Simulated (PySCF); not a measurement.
C₆H₁₃N.
Cartesian coordinates in Å at the PBE0-D3(BJ)/def2-SVP level; atoms count from 1:
```xyz
20
C6H13N angstrom
C     -2.3946    1.6663   -0.6922
C     -2.2315    0.6055    0.1013
C     -1.8153   -0.7598   -0.3480
C     -0.4518   -1.1610    0.2077
N      0.5862   -0.3098   -0.3120
C      1.8887   -0.5200    0.2708
C      2.9173    0.4241   -0.3198
H     -2.2471    1.5945   -1.7749
H     -2.6882    2.6408   -0.2928
H     -2.3840    0.7261    1.1828
H     -2.5622   -1.5000   -0.0128
H     -1.7785   -0.8005   -1.4485
H     -0.2363   -2.2051   -0.0815
H     -0.4999   -1.1592    1.3231
H      0.3070    0.6659   -0.2161
H      2.1899   -1.5645    0.0716
H      1.8837   -0.4199    1.3816
H      2.6612    1.4745   -0.1036
H      3.9181    0.2350    0.0959
H      2.9622    0.3086   -1.4130
```

All values: PBE0/def2-SVPD (PySCF, non-relativistic), on one gas-phase PBE0-D3(BJ)/def2-SVP geometry that isn't relaxed in the solvent. The solvent is an IEF-PCM continuum (cavity from Bondi-type radii × 1.2). Only the electrostatic response of the medium enters.

Gas phase at PBE0/def2-SVPD: HOMO -6.33 eV, LUMO 0.13 eV, dipole 0.79 D.

Q: What does the continuum do to the energy, the frontier levels and the dipole at PBE0/def2-SVPD in chloroform and methanol?

A: 
```tsv
solvent	ε	E(solvent) − E(gas) (kcal/mol)	polarisation term (kcal/mol)	distortion of the solute (kcal/mol)	HOMO (eV)	LUMO (eV)	dipole (D)
chloroform	4.711	-2.33	-2.55	0.22	-6.37	0.20	1.11
methanol	32.61	-3.34	-3.85	0.51	-6.42	0.20	1.32
```

The first energy column is the sum of the next two and covers electrostatics alone. From chloroform to methanol the lowering changes by a factor 1.43, Onsager's factor (ε − 1)/(2ε + 1) by 1.34 and ε itself by 6.9.

Q: Give the dipole vector in the frame of the coordinates (D, pointing from negative to positive charge), gas and methanol.

A: Gas (-0.09, 0.03, 0.78), solvent (-0.08, -0.01, 1.32). Its length changes by +67 % and its direction by 4°.

Q: How does the static polarisability (PBE0/def2-SVPD, frozen core, with the continuum's full static response) change?

A: 
```
    medium  isotropic (au)  principal values (au)  ⟨r²⟩ of the electrons (bohr²)
       gas            85.8       73.6, 87.0, 96.7                         1181.9
chloroform           105.7     93.7, 104.5, 118.9                         1181.5
  methanol           115.6    105.1, 111.2, 130.4                         1181.3
```

The isotropic value in methanol is 1.35 times the gas-phase one; no cavity-field correction is applied. ⟨r²⟩ is taken about the centre of nuclear charge.

The run took 55 s wall on one thread, Intel Xeon Platinum 8488C (x86_64), no GPU, shared host, and the process peaked at 1.1 GiB of memory. This is the whole response run at PBE0/def2-SVPD in methanol, SCF included.
